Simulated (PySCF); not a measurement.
Screening by computed properties: pick the candidate that meets the target.

All species are isolated and taken at one optimised geometry, non-relativistic unless stated; the electronic structure was computed with PySCF and density fitting.

The conformers computed, where there is a choice (atom-mapped SMILES and torsion angles):
- `[PH2:1][GeH2:2][CH:3]1[CH2:4][CH2:5][CH2:6]1`: P1–Ge2–C3–C4 -171°, H–P1–Ge2–C3 -50°, H–P1–Ge2–C3 44°
- `[CH2:1]=[C:2]([F:3])[C:4]1=[CH:5][CH2:6]1`: C1–C2–C4–C5 180°
- `[F:1][CH2:2][GeH2:3][F:4]`: F1–C2–Ge3–F4 180°
- `[CH2:1]=[CH:2]/[CH:3]=[CH:4]\[CH:5]=[CH:6]/[C:7]#[N:8]`: C1–C2–C3–C4 180°, C3–C4–C5–C6 180°

Question: Wanted: lowest triplet excitation (Tamm–Dancoff) above 6.3 eV (TDA CAM-B3LYP/def2-SVPD) and dipole moment below 1 D (CAM-B3LYP/def2-SVPD), at PBE0-D3(BJ)/def2-SVP geometries. Which candidate meets both?
A. `ClB1C=CC=CC=C1`
B. `[CH2]([GeH2][F])F`
C. `C=C(F)C1=CC1`
D. `[PH2][GeH2][CH]1CCC1`
E. `CB(C)C`
F. `FC(Br)(Br)Br`

Answer: B. Computed values:
| species | lowest triplet excitation (Tamm–Dancoff) | dipole moment |
| --- | --- | --- |
| ClB1C=CC=CC=C1 | 2.65 eV | 3.60 D |
| C=C(F)C1=CC1 | 2.98 eV | 1.16 D |
| FC(Br)(Br)Br | 4.27 eV | 0.53 D |
| [PH2][GeH2][CH]1CCC1 | 5.50 eV | 1.68 D |
| CB(C)C | 6.07 eV | 0.03 D |
| [CH2]([GeH2][F])F | 6.59 eV | 0.69 D |

Question: Wanted: electronic spatial extent ⟨r²⟩ about the centre of nuclear charge between 440 bohr² and 1300 bohr² (CAM-B3LYP/def2-SVPD) and HOMO energy above -8.5 eV (CAM-B3LYP/def2-SVPD), at PBE0-D3(BJ)/def2-SVP geometries. Which candidate meets both?
A. `C(/C#N)=C/C=C\C=C`
B. `FC(Br)(Br)Br`
C. `BC1=CC=C(Cl)C=C1`
D. `F[CH2][GeH2][F]`
E. `[PH2][GeH2][CH]1CCC1`
F. `C=C(F)C1=CC1`
G. `CB(C)C`

Answer: F. Computed values:
| species | electronic spatial extent ⟨r²⟩ about the centre of nuclear charge | HOMO energy |
| --- | --- | --- |
| CB(C)C | 383 bohr² | -9.97 eV |
| F[CH2][GeH2][F] | 502 bohr² | -10.32 eV |
| C=C(F)C1=CC1 | 579 bohr² | -8.13 eV |
| BC1=CC=C(Cl)C=C1 | 1255 bohr² | -8.74 eV |
| [PH2][GeH2][CH]1CCC1 | 1334 bohr² | -8.34 eV |
| C(/C#N)=C/C=C\C=C | 1493 bohr² | -7.99 eV |
| FC(Br)(Br)Br | 1522 bohr² | -9.67 eV |

Question: Wanted: static isotropic polarisability between 70 au and 90 au (CAM-B3LYP/def2-SVPD) and lowest singlet excitation below 6.5 eV (TDDFT CAM-B3LYP/def2-SVPD), at PBE0-D3(BJ)/def2-SVP geometries. Which candidate meets both?
A. `FC(Br)(Br)Br`
B. `[CH2]([GeH2][F])F`
C. `C=C(F)C1=CC1`
D. `CB(C)C`
E. `[PH2][GeH2][CH]1CCC1`
F. `ClB1C=CC=CC=C1`

Answer: A. Computed values:
| species | static isotropic polarisability | lowest singlet excitation |
| --- | --- | --- |
| [CH2]([GeH2][F])F | 43.8 au | 7.06 eV |
| CB(C)C | 53.3 au | 6.59 eV |
| C=C(F)C1=CC1 | 62.4 au | 5.29 eV |
| FC(Br)(Br)Br | 78.2 au | 4.81 eV |
| ClB1C=CC=CC=C1 | 101.9 au | 4.45 eV |
| [PH2][GeH2][CH]1CCC1 | 105.6 au | 6.46 eV |

Cost: 8 timed runs behind this (TDDFT CAM-B3LYP/def2-SVPD; inputs of 5 to 17 atoms) took 44 s to 3.1 min of wall time each (median 66 s), on one thread of Arm Neoverse N1 or Arm Neoverse V1 (where recorded). Some hosts were shared with other jobs.
